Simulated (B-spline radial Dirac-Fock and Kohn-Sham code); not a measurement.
Calculated with a radial atomic solver, using Dirac-Fock ΔSCF + Breit + QED. Free atoms and ions in their tabulated ground configurations, energies from the vacuum level.

Q: Order these levels by binding energy, lowest first.
A. Db⁵⁺ 5s
B. Mo 3p1/2
C. Np⁶⁺ 5s
D. Zn⁷⁺ 3p1/2
E. Rb⁶⁺ 3p1/2
F. Cm⁴⁺ 4f5/2

A: D (251.9 eV), E (350.2 eV), B (421.4 eV), C (430.1 eV), F (541.3 eV), A (635.6 eV).

Q: Order these levels by binding energy, lowest first.
A. Dy³⁺ 3p1/2
B. Lu³⁺ 3p1/2
C. Pb⁶⁺ 3p3/2
D. Br³⁺ 2p1/2
E. Tb⁺ 3p1/2
F. Mo³⁺ 2p3/2

A: D (1647.6 eV), E (1776.8 eV), A (1884.7 eV), B (2303.4 eV), F (2566.2 eV), C (3162.7 eV).

Q: Order these levels by binding energy, lowest first.
A. Au⁷⁺ 3d3/2
B. Br⁷⁺ 2p3/2
C. Lu⁷⁺ 3p3/2
D. Sm⁴⁺ 3p1/2
E. Ba⁵⁺ 3p1/2
F. Ta⁺ 3d3/2

A: E (1206.6 eV), D (1608.9 eV), B (1677.1 eV), F (1808.0 eV), C (2149.1 eV), A (2415.3 eV).

Q: Order these levels by binding energy, lowest first.
A. Hs⁺ 2p1/2
B. Bh²⁺ 2p3/2
C. Pr³⁺ 1s
D. No⁷⁺ 2s
E. Te³⁺ 1s
F. Es⁴⁺ 2s

A: B (24476.5 eV), F (26848.8 eV), D (29358.1 eV), E (31855.7 eV), A (33724.0 eV), C (42024.1 eV).

Q: Order these levels by binding energy, lowest first.
A. Fm⁴⁺ 6p3/2
B. Th⁺ 5d3/2
C. Rf⁴⁺ 5f5/2
D. As⁺ 3d3/2
E. Xe⁺ 4d5/2
F. Cr⁴⁺ 3p1/2

A: D (60.15 eV), C (64.12 eV), A (69.23 eV), E (77.30 eV), B (111.3 eV), F (114.8 eV).
